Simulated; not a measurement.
# Interaction energy ladder

The pair of C₂H₂ (SMILES C#C, atoms 1–4) and SiH₃F (SMILES [SiH3]F, atoms 5–9), both closed shells, in one local arrangement (a lower one may exist), relaxed at PBE0-D4/def2-TZVP:

C1  (0.199, -0.734, -1.790)
C2  (0.170, 0.319, -2.361)
H3  (0.223, -1.659, -1.261)
H4  (0.145, 1.250, -2.876)
Si5  (-0.151, 0.209, 1.661)
F6  (-0.008, -1.347, 1.294)
H7  (1.065, 0.916, 1.198)
H8  (-0.278, 0.306, 3.135)
H9  (-1.364, 0.740, 1.000)
(Å)

Program: an electronic-structure code. Basis: def2-TZVPPD, with def2-QZVPPD for the basis limit. Cores are frozen in the correlated methods. B3LYP uses VWN-RPA correlation. Extrapolation: Hartree–Fock as exp(−7.88 √X), correlation as X^−2.97. Interaction energies count from these two fragments, frozen as in the pair, with the counterpoise correction; negative means bound.

Question: What is the interaction energy by CCSD(T) at an estimated basis limit (MP2 extrapolated from triple and quadruple zeta, plus CCSD(T) − MP2 in triple zeta)? (An estimate is asked for; the value comes from the calculation.)

Answer: Computed: -7.9 kJ/mol. Hartree–Fock alone gives -1.2 kJ/mol at the basis limit. It counts from the two fragments frozen as in the pair.

The same quantity by other methods in triple zeta, and each one's difference from that estimate:
```json
{"method": "PBE-D4", "E_int (kJ/mol)": "-8.9", "difference": "-1.0"}
{"method": "revPBE-D4", "E_int (kJ/mol)": "-8.0", "difference": "-0.1"}
{"method": "BLYP-D4", "E_int (kJ/mol)": "-7.7", "difference": "0.1"}
{"method": "r2SCAN-D4", "E_int (kJ/mol)": "-8.5", "difference": "-0.6"}
{"method": "B97M-V", "E_int (kJ/mol)": "-8.2", "difference": "-0.3"}
{"method": "PBE0-D4", "E_int (kJ/mol)": "-8.9", "difference": "-1.0"}
{"method": "B3LYP-D4", "E_int (kJ/mol)": "-8.6", "difference": "-0.8"}
{"method": "HSE06-D4", "E_int (kJ/mol)": "-8.8", "difference": "-1.0"}
{"method": "wB97X-V", "E_int (kJ/mol)": "-8.4", "difference": "-0.5"}
{"method": "wB97M-V", "E_int (kJ/mol)": "-8.3", "difference": "-0.4"}
{"method": "B2PLYP", "E_int (kJ/mol)": "-3.9", "difference": "4.0"}
{"method": "HF", "E_int (kJ/mol)": "-1.1", "difference": "6.7"}
{"method": "MP2", "E_int (kJ/mol)": "-6.9", "difference": "1.0"}
{"method": "CCSD", "E_int (kJ/mol)": "-5.9", "difference": "1.9"}
{"method": "CCSD(T)", "E_int (kJ/mol)": "-6.8", "difference": "1.1"}
```
Differences are method less estimate.

Question: Which atoms make the shortest contact between the fragments?

Answer: H3 and F6, 2.58 Å apart.

Basis-set superposition shift (counterpoise-corrected less uncorrected): CCSD(T) 1.7; MP2 1.7; HF 0.3; PBE0-D4 0.3; wB97M-V 0.4 kJ/mol.

No T1 diagnostic of these runs exceeds 0.014.

For scale, one of the runs: CCSD(T)/def2-TZVPPD, 247 basis functions, launched by `dft run in.yaml --threads 4 --pin off --events-out ev --progress --plain --max-ram 9574MiB`. Hardware: 4 CPU threads of an Arm Neoverse V1, shared host. Wall time 93 s; peak host memory 5 GiB.
